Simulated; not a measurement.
The numbers below are computed, except where a source is named.
The thorium ion Th3+, configuration [Hg] 5f1 6p5.5 6d0.5 (fractional occupations, a model configuration).

Code: a radial shooting solver on a logarithmic mesh with Libxc functionals. Model: scalar-relativistic Kohn-Sham, BP86, spin-polarised, spherical densities, point nucleus; open shells are filled with parallel spins first (spin-orbit coupling, left out, can overturn this in heavy ions).

Energy parts (eV):
total: -719703.23
kinetic: 839943.47
electron-nucleus: -1814246.19
Hartree: 266999.10
exchange-correlation: -12399.60

Orbitals (lengths in bohr, moments of r in powers of bohr; <r^-3> diverges for s and p1/2):
[
 {"orbital": "1s up", "occ.": "1", "eigenvalue (eV)": "-110095.3", "<1/r>": "118.3", "<r^-3>": "-"},
 {"orbital": "1s down", "occ.": "1", "eigenvalue (eV)": "-110095.3", "<1/r>": "118.3", "<r^-3>": "-"},
 {"orbital": "2s up", "occ.": "1", "eigenvalue (eV)": "-20430.70", "<1/r>": "27.85", "<r^-3>": "-"},
 {"orbital": "2s down", "occ.": "1", "eigenvalue (eV)": "-20430.68", "<1/r>": "27.85", "<r^-3>": "-"},
 {"orbital": "2p up", "occ.": "3", "eigenvalue (eV)": "-17091.59", "<1/r>": "23.49", "<r^-3>": "43330"},
 {"orbital": "2p down", "occ.": "3", "eigenvalue (eV)": "-17091.57", "<1/r>": "23.49", "<r^-3>": "43330"},
 {"orbital": "3s up", "occ.": "1", "eigenvalue (eV)": "-5134.946", "<1/r>": "10.28", "<r^-3>": "-"},
 {"orbital": "3s down", "occ.": "1", "eigenvalue (eV)": "-5134.860", "<1/r>": "10.28", "<r^-3>": "-"},
 {"orbital": "3p up", "occ.": "3", "eigenvalue (eV)": "-4203.120", "<1/r>": "9.045", "<r^-3>": "10420"},
 {"orbital": "3p down", "occ.": "3", "eigenvalue (eV)": "-4203.030", "<1/r>": "9.045", "<r^-3>": "10420"},
 {"orbital": "3d up", "occ.": "5", "eigenvalue (eV)": "-3369.545", "<1/r>": "8.413", "<r^-3>": "1179"},
 {"orbital": "3d down", "occ.": "5", "eigenvalue (eV)": "-3369.470", "<1/r>": "8.413", "<r^-3>": "1180"},
 {"orbital": "4s up", "occ.": "1", "eigenvalue (eV)": "-1305.461", "<1/r>": "4.475", "<r^-3>": "-"},
 {"orbital": "4s down", "occ.": "1", "eigenvalue (eV)": "-1305.385", "<1/r>": "4.474", "<r^-3>": "-"},
 {"orbital": "4p up", "occ.": "3", "eigenvalue (eV)": "-1000.962", "<1/r>": "3.953", "<r^-3>": "2705"},
 {"orbital": "4p down", "occ.": "3", "eigenvalue (eV)": "-1000.894", "<1/r>": "3.953", "<r^-3>": "2705"},
 {"orbital": "4d up", "occ.": "5", "eigenvalue (eV)": "-685.8961", "<1/r>": "3.570", "<r^-3>": "277.6"},
 {"orbital": "4d down", "occ.": "5", "eigenvalue (eV)": "-685.8226", "<1/r>": "3.570", "<r^-3>": "277.5"},
 {"orbital": "4f up", "occ.": "7", "eigenvalue (eV)": "-348.6261", "<1/r>": "3.221", "<r^-3>": "61.15"},
 {"orbital": "4f down", "occ.": "7", "eigenvalue (eV)": "-348.5251", "<1/r>": "3.221", "<r^-3>": "61.15"},
 {"orbital": "5s up", "occ.": "1", "eigenvalue (eV)": "-302.5984", "<1/r>": "1.995", "<r^-3>": "-"},
 {"orbital": "5s down", "occ.": "1", "eigenvalue (eV)": "-302.2760", "<1/r>": "1.996", "<r^-3>": "-"},
 {"orbital": "5p up", "occ.": "3", "eigenvalue (eV)": "-209.9845", "<1/r>": "1.722", "<r^-3>": "617.3"},
 {"orbital": "5p down", "occ.": "3", "eigenvalue (eV)": "-209.5688", "<1/r>": "1.724", "<r^-3>": "618.5"},
 {"orbital": "5d up", "occ.": "5", "eigenvalue (eV)": "-110.5776", "<1/r>": "1.415", "<r^-3>": "50.54"},
 {"orbital": "5d down", "occ.": "5", "eigenvalue (eV)": "-110.0140", "<1/r>": "1.418", "<r^-3>": "50.75"},
 {"orbital": "6s up", "occ.": "1", "eigenvalue (eV)": "-66.8106", "<1/r>": "0.8525", "<r^-3>": "-"},
 {"orbital": "6s down", "occ.": "1", "eigenvalue (eV)": "-65.7810", "<1/r>": "0.8543", "<r^-3>": "-"},
 {"orbital": "6p up", "occ.": "3", "eigenvalue (eV)": "-44.3483", "<1/r>": "0.6916", "<r^-3>": "103.7"},
 {"orbital": "6p down", "occ.": "2.5", "eigenvalue (eV)": "-43.2553", "<1/r>": "0.6918", "<r^-3>": "103.8"},
 {"orbital": "5f up", "occ.": "1", "eigenvalue (eV)": "-24.2709", "<1/r>": "0.8466", "<r^-3>": "4.360"},
 {"orbital": "5f down", "occ.": "0", "eigenvalue (eV)": "-23.3465", "<1/r>": "0.8510", "<r^-3>": "4.427"},
 {"orbital": "6d up", "occ.": "0.5", "eigenvalue (eV)": "-22.5532", "<1/r>": "0.4861", "<r^-3>": "5.779"},
 {"orbital": "6d down", "occ.": "0", "eigenvalue (eV)": "-21.5896", "<1/r>": "0.4804", "<r^-3>": "5.606"},
 {"orbital": "7s up", "occ.": "0", "eigenvalue (eV)": "-21.5673", "<1/r>": "0.3845", "<r^-3>": "-"},
 {"orbital": "7s down", "occ.": "0", "eigenvalue (eV)": "-20.8817", "<1/r>": "0.3776", "<r^-3>": "-"},
 {"orbital": "7p up", "occ.": "0", "eigenvalue (eV)": "-15.7563", "<1/r>": "0.3119", "<r^-3>": "22.73"}
]

The highest occupied level is 6d up at -22.553 eV. The configuration is held as typed, so some empty levels lie below it. Spin moment in Bohr magnetons: 2. The density falls to 0.001 e/bohr^3 at r = 3.79 bohr. Summed over all electrons, <r^2> = 53.79 bohr^2, which gives a Langevin (diamagnetic) susceptibility term of -42.6 x 10^-6 cm^3/mol.

The run behind this took 0.51 s on one thread (processor not recorded).
